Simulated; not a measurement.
Results of a calculation; reference values are marked as such.
Db4+, configuration [Rn] 5f14 6d1 (the NIST ground configuration).

Level of theory: Dirac Kohn-Sham, exchange-only PBE, spin-unpolarised, spherical densities, finite nucleus; open shells fill j = l - 1/2 first; Fermi nuclear charge, rms radius 5.96 fm (estimated from 0.836 A^(1/3) + 0.57 fm) (a radial shooting solver on a logarithmic mesh with Libxc functionals).

Energy parts (eV):
part                   energy
total             -1080553.60
kinetic            1445436.93
electron-nucleus  -2899226.12
Hartree             389816.49
exchange            -16580.90

Orbitals (lengths in bohr, moments of r in powers of bohr):
| orbital | occ. | eigenvalue (eV) | <r^4> |
|---|---|---|---|
| 1s1/2 | 2 | -161115.1 | 9.346e-08 |
| 2s1/2 | 2 | -31774.49 | 0.00001173 |
| 2p1/2 | 2 | -30854.21 | 6.344e-06 |
| 2p3/2 | 4 | -23282.52 | 0.00001576 |
| 3s1/2 | 2 | -8375.428 | 0.0004183 |
| 3p1/2 | 2 | -7936.983 | 0.0003433 |
| 3p3/2 | 4 | -6133.570 | 0.0006625 |
| 3d3/2 | 4 | -5446.070 | 0.0004047 |
| 3d5/2 | 6 | -5114.121 | 0.0004821 |
| 4s1/2 | 2 | -2322.971 | 0.007999 |
| 4p1/2 | 2 | -2114.048 | 0.007838 |
| 4p3/2 | 4 | -1613.916 | 0.01391 |
| 4d3/2 | 4 | -1286.351 | 0.01356 |
| 4d5/2 | 6 | -1200.445 | 0.01568 |
| 4f5/2 | 6 | -768.9992 | 0.01373 |
| 4f7/2 | 8 | -744.4658 | 0.01470 |
| 5s1/2 | 2 | -585.0498 | 0.1239 |
| 5p1/2 | 2 | -495.6237 | 0.1395 |
| 5p3/2 | 4 | -360.3815 | 0.2509 |
| 5d3/2 | 4 | -229.8495 | 0.3636 |
| 5d5/2 | 6 | -210.1474 | 0.4288 |
| 5f5/2 | 6 | -62.7861 | 1.595 |
| 5f7/2 | 8 | -59.4317 | 1.807 |
| 6s1/2 | 2 | -120.9984 | 2.692 |
| 6p1/2 | 2 | -92.4255 | 3.952 |
| 6p3/2 | 4 | -69.1712 | 8.262 |
| 6d3/2 | 1 | -38.0074 | 28.19 |
| 6d5/2 | 0 | -36.1989 | 33.71 |

The highest occupied level is 6d3/2 at -38.007 eV. The density falls to 0.001 e/bohr^3 at r = 3.28 bohr. The electron density at the nucleus is 1.878e+07 e/bohr^3. For comparison, the ionisation energy in NIST's Atomic Spectra Database is 43 eV (theoretical). In exact Kohn-Sham theory the highest level is minus the ionisation energy, but local and semilocal functionals leave it too shallow, through self-interaction and a potential that decays too fast; potentials with the right tail come closer.

Beside tabulated values, note that spin-unpolarised runs miss the spin-polarisation part of the exchange energy of open shells.

Timing: the calculation behind this took 0.23 s of wall time on one thread (processor not recorded).
